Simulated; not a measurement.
Reactions of CdH4OSSi, SMILES `[SiH3][O][Cd][SH]`.

Program: an electronic-structure code. Geometries: PBE0-D4/def2-TZVP. ΔE: electronic, gas phase. CCSD(T)/CBS adds triple-zeta CCSD(T) − MP2 to the extrapolated MP2 energy (def2 sets, frozen cores). This one scheme is used for every species. DFT in def2-TZVPP. def2 core potentials past Kr. For Cd, Hf outer-core shells are correlated without core-valence functions, which leaves a few kJ/mol of doubt a bond. Each species was taken in one conformer, which may not be the lowest.

```
                                                                                             reaction  CCSD(T)/CBS(def2) (kJ/mol)
                                                      `[SiH3][O][Cd][SH]` → `[OH][Cd][SH]` + `[SiH2]`                         343
                            `[SiH3][O][Cd][SH]` + `CS[SiH](O)O` → `[OH][Cd][O][SiH3]` + `CS[SiH](O)S`                         135
                                     `[SiH3][O][Cd][SH]` + `CC(N)S` → `[SH][Cd][SH]` + `CC(N)O[SiH3]`                         -63
                                                `[SiH3][O][Cd][SH]` + H₂O → `[OH][Cd][O][SiH3]` + H₂S                           ?
                                              `[SiH3][O][Cd][SH]` + NH₃ → `[NH2][Cd][SH]` + `O[SiH3]`                          41
                                                `[SiH3][O][Cd][SH]` + HCl → `[SiH3][O][Cd][Cl]` + H₂S                         -24
              `[SiH3][O][Cd][SH]` + `N[Si](F)([SiH3])Cl` → `[F][Cd][SH]` + `N[Si]([SiH3])(Cl)O[SiH3]`                          10
                                                `[SiH3][O][Cd][SH]` + H–F → `[F][Cd][SH]` + `O[SiH3]`                          -6
`[SiH3][O][Cd][SH]` + `C[O][Hf]([NH2])([OH])[OH]` → `C[O][Hf]([NH2])([OH])[O][SiH3]` + `[OH][Cd][SH]`                           ?
                                               `[SiH3][O][Cd][SH]` + NH₃ → `[NH2][Cd][O][SiH3]` + H₂S                           ?
```

Problem. Fill in the missing values. (An estimate is asked.)

Solution. The calculation gave: `[SiH3][O][Cd][SH]` + H₂O → `[OH][Cd][O][SiH3]` + H₂S: +93.1 kJ/mol; `[SiH3][O][Cd][SH]` + `C[O][Hf]([NH2])([OH])[OH]` → `C[O][Hf]([NH2])([OH])[O][SiH3]` + `[OH][Cd][SH]`: -11.5 kJ/mol; `[SiH3][O][Cd][SH]` + NH₃ → `[NH2][Cd][O][SiH3]` + H₂S: +102.4 kJ/mol.

Largest T1 diagnostic: 0.016, for `[OH][Cd][O][SiH3]`.

Wall-clock times of runs on species here (2 to 16 atoms): PBE0-D4/def2-TZVPP single point (23 runs), 0.15 to 4.1 s each on 2 to 4 threads, plus one NVIDIA H100 GPU for 3 of the runs; PBE0-D4/def2-TZVP relaxation (23 runs), 0.6 s to 2.1 min each on 2 to 4 threads, plus one NVIDIA H100 GPU for 3 of the runs; CCSD(T)/def2-TZVPP single point (23 runs), 0.25 s to 7.8 min each on 2 to 4 threads, plus one NVIDIA H100 GPU for 3 of the runs; PBE0-D4/def2-TZVP vibrational analysis (20 runs), 0.8 s to 3.2 min each on 2 to 4 threads, plus one NVIDIA H100 GPU for 2 of the runs. They ran on various AMD EPYC, Arm Neoverse and Intel Xeon processors (where recorded). Some hosts and some GPUs were shared, so the times are rough. The program was a development build.
